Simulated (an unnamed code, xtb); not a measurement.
# C4H4BrCl2F: which of two isomers lies lower

Structure a: `F[C@H](CCl)/C(Cl)=C/Br`, a singlet. Structure b: `C=CC(Cl)(Cl)[C@H](F)Br`, a singlet. Both are isolated molecules in the gas phase, relaxed with r2SCAN-D4/def2-SVP; each stands in its lowest conformer found.

Runs give these differences E(b) − E(a): GFN2-xTB +33.1 kJ/mol; HF/STO-3G +52.1 kJ/mol (at GFN2-xTB geometries); r2SCAN-D4/def2-SVP//GFN2-xTB +26.8 kJ/mol.

Q: Estimate E(b) − E(a) at the level CCSD(T)/def2-SVP + ΔMP2/def2-TZVPP.

A: Calculated at CCSD(T)/def2-SVP + ΔMP2/def2-TZVPP: E(b) − E(a) = +24.7 kJ/mol, so structure a lies lower.

How the difference moves with the method:

```json
{"level": "GFN2-xTB", "geometry": "GFN2-xTB", "E(b) − E(a) (kJ/mol)": "+33.1", "departure from the last row (kJ/mol)": "+8.4", "job, with rough time for the two": "optimisation"}
{"level": "HF/STO-3G", "geometry": "GFN2-xTB", "E(b) − E(a) (kJ/mol)": "+52.1", "departure from the last row (kJ/mol)": "+27.4", "job, with rough time for the two": "single point, 0.36 s"}
{"level": "r2SCAN-D4/def2-SVP//GFN2-xTB", "geometry": "GFN2-xTB", "E(b) − E(a) (kJ/mol)": "+26.8", "departure from the last row (kJ/mol)": "+2.1", "job, with rough time for the two": "single point, 1.7 s"}
{"level": "r2SCAN-D4/def2-SVP", "geometry": "r2SCAN-D4/def2-SVP", "E(b) − E(a) (kJ/mol)": "+24.4", "departure from the last row (kJ/mol)": "−0.2", "job, with rough time for the two": "optimisation, 18 s"}
{"level": "HF/def2-SVP", "geometry": "r2SCAN-D4/def2-SVP", "E(b) − E(a) (kJ/mol)": "+40.3", "departure from the last row (kJ/mol)": "+15.6", "job, with rough time for the two": "part of the CCSD(T) run"}
{"level": "MP2/def2-SVP", "geometry": "r2SCAN-D4/def2-SVP", "E(b) − E(a) (kJ/mol)": "+20.2", "departure from the last row (kJ/mol)": "−4.5", "job, with rough time for the two": "part of the CCSD(T) run"}
{"level": "CCSD(T)/def2-SVP", "geometry": "r2SCAN-D4/def2-SVP", "E(b) − E(a) (kJ/mol)": "+21.7", "departure from the last row (kJ/mol)": "−3.0", "job, with rough time for the two": "single point"}
{"level": "CCSD(T)/def2-SVP + ΔMP2/def2-TZVPP", "geometry": "r2SCAN-D4/def2-SVP", "E(b) − E(a) (kJ/mol)": "+24.7", "departure from the last row (kJ/mol)": "", "job, with rough time for the two": "single point, 43 s"}
```

As drawn, both hold the same kinds of bond in the same numbers.

The levels shown agree on the order. The largest departure from CCSD(T)/def2-SVP + ΔMP2/def2-TZVPP is that of HF/STO-3G, 27.4 kJ/mol. The last row adds to CCSD(T) the change of the MP2 difference between the two basis sets, here +3.0 kJ/mol.

With thermal terms from frequencies at re-optimised GFN2-xTB minima (ideal gas, soft modes damped towards free rotors, one conformer each, 298.15 K, 1 atm): the zero-point term adds −2.5 kJ/mol; ΔH is +22.7 and ΔG +23.6 kJ/mol.

The correlated steps freeze 24 core orbitals; the filled d shell of Br is correlated, in a basis made for valence electrons. Run with the unnamed code, xtb 6.7.1; the last row on 4 threads of AMD EPYC 9R45 96-Core Processor (Zen 5) on a shared host.
